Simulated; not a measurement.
## One elementary step

Start structure (CH$_{5}$BO$_{2}$, closed shell), relaxed at PBE0-D4/def2-TZVP:

B1  (-0.937, 0.289, 0.447)
O2  (0.251, 0.438, -0.188)
C3  (1.084, -0.664, -0.474)
O4  (-1.702, 1.379, 0.700)
H5  (-1.293, 2.190, 0.382)
H6  (-1.337, -0.786, 0.795)
H7  (2.051, -0.519, 0.011)
H8  (1.240, -0.726, -1.553)
H9  (0.644, -1.601, -0.122)
(Å)

The step: CH₅BO₂ ([CH3][O][BH][OH]) → CH₄O ([CH3][OH]) + BHO ([BH][O]) (still joined by a long B–O bond); bonds formed: O2–H5; bonds broken: O4–H5; bonds weakened to dative contacts: B1–O2. Computed with an electronic-structure code (basis: def2-TZVPP and def2-QZVPP); correlated methods freeze the cores. Extrapolation: Hartree–Fock as exp(−7.88 √X), correlation as X^−2.97. Energies below are by CCSD(T) at an estimated basis limit (MP2 extrapolated from triple and quadruple zeta, plus CCSD(T) − MP2 in triple zeta).

**Question.** What are the electronic barrier and the energy of the step, from the start structure to the end structure? (To be estimated.)

**Answer.** Computed: Barrier 52.59 kcal/mol; step energy 42.31 kcal/mol (uphill); reverse barrier, their difference, 10.29 kcal/mol. Barrier and step energy count from the start structure, the reverse barrier from the end structure.

The saddle point: One imaginary mode of 1304i cm⁻¹.
| pair | start (Å) | saddle (Å) | end (Å) |
| --- | --- | --- | --- |
| O2–H5 | 2.40 | 1.13 | 0.97 |
| B1–O2 | 1.36 | 1.55 | 1.82 |
| O4–H5 | 0.96 | 1.42 | 2.37 |

Zero-point energy (harmonic, PBE0-D4): ZPE is 44.45 kcal/mol at the start and 41.23 kcal/mol at the saddle, so the barrier goes from 52.59 to 49.38 kcal/mol.

First-order rate constant out of the start structure at 298 K by transition-state theory, with harmonic vibrational free energies alone and no tunnelling: ΔA‡ = 49.42 kcal/mol, so k = (kB T/h) exp(−ΔA‡/kB T) ≈ 10^-23 s⁻¹ (an order of magnitude at best: rotation, the number of equivalent paths and anharmonicity are left out).

The T1 diagnostic stays at or below 0.017.

Labels in which every atom is bracketed show which atoms are joined, not bond orders.

For scale, one of the runs: CCSD(T)/def2-TZVPP, 194 basis functions, launched by `dft run in.yaml --threads 2 --pin off --events-out ev --progress --plain --max-ram 4352MiB`. Time: 48 s of wall clock on 2 CPU threads of an Intel Xeon Platinum 8175M; the host was shared. Peak host memory: 2.4 GiB.
